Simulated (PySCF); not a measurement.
**Polarisability and C₆ of Lr(101+) (lawrencium, charge +101)**

1s2, closed-shell 1S. All numbers are calculated (PySCF 2.14, scalar relativity by spin-free X2C-1e, in an uncontracted even-tempered set (16 s from 420 bohr⁻², ratio 2.2; 7 p from 630 bohr⁻², ratio 2.4; 4 d from 1900 bohr⁻², ratio 2.4; 3 f from 2800 bohr⁻², ratio 2.4; 3 g from 4300 bohr⁻², ratio 2.4)). Coupled (time-dependent) response in atomic units; α is the mean over directions.

```
method  mean α (bohr³)  C₆ (like pair)      S(−4)
   UHF       3.785e-08       5.851e-12  1.356e-15
  PBE0       3.792e-08       5.865e-12  1.362e-15
```

S(−4) is the Cauchy moment in α(ω) = α(0) + S(−4) ω² + …

α(iu) at PBE0:

```csv
u (hartree),α(iu) (bohr³)
0,3.792e-08
500,3.758e-08
1000,3.661e-08
2000,3.320e-08
3000,2.881e-08
4000,2.438e-08
5000,2.043e-08
7500,1.321e-08
10000,8.919e-09
15000,4.678e-09
25000,1.874e-09
```

A single London oscillator, α(iu) = α/(1 + u²/ω²), gives C₆ = (3/4) ω α². Matching the computed C₆ needs ω = 4 × 5.865e-12 / (3 × 3.792e-08²) = 5440 hartree.

For an ion, C₆ is the dispersion term alone; charge-induced terms of lower order in 1/R come first.
